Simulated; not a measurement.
## Abstraction of Cl: C2H5ClSi + C4H9 → C2H5Si + C4H9Cl

Gas-phase species: C2H5ClSi `C=C[SiH2]Cl`, singlet; C4H9 (2-butyl radical) `C[CH]CC`, doublet; C2H5Si `C=C[SiH2]`, doublet; C4H9Cl (2-chlorobutane) `CCC(C)Cl`, singlet. A radical takes Cl: the energy is the difference in strength between the Si–Cl bond broken and the C–Cl bond made.

Shapes, held fixed at every level: PBE0-D4/def2-TZVP. Flexible molecules stand in one conformer, not always the lowest. Programs: an electronic-structure code. The zero-point and thermal change to 298 K, harmonic and unscaled (PBE0-D4/def2-TZVP), is +4.2 kJ/mol.

(1) Estimate ΔH(298 K) of this reaction.

## Answers

(1) B2PLYP/def2-TZVPP gives ΔH(298 K) = +106.5 kJ/mol; the levels span +72.8 to +132.2. The median of the levels is +105.1. No measured value is set beside it here. Spin contamination: C2H5Si (⟨S²⟩ up to 0.90). Open shells run unrestricted.

```tsv
level	kind	ΔH(298 K) (kJ/mol)
HF/def2-TZVPP	Hartree–Fock	+132.2
SPW92/def2-TZVPP	LDA	+72.8
PBE-D4/def2-TZVPP	GGA	+88.1
r2SCAN-D4/def2-TZVPP	meta-GGA	+104.1
wB97M-V/def2-TZVPP	range-separated hybrid	+106.0
wB97X-V/def2-TZVPP	range-separated hybrid	+105.1
B2PLYP/def2-TZVPP	double hybrid	+106.5
```

Cost: 32 timed runs behind this (inputs of 8 to 14 atoms) needed 1.4 s to 24 min of wall time each (median 8.5 s), on 2 to 4 threads of Arm Neoverse V1 or Arm Neoverse V2 (where recorded). Some hosts were shared, so the times are rough. The program was a development build.
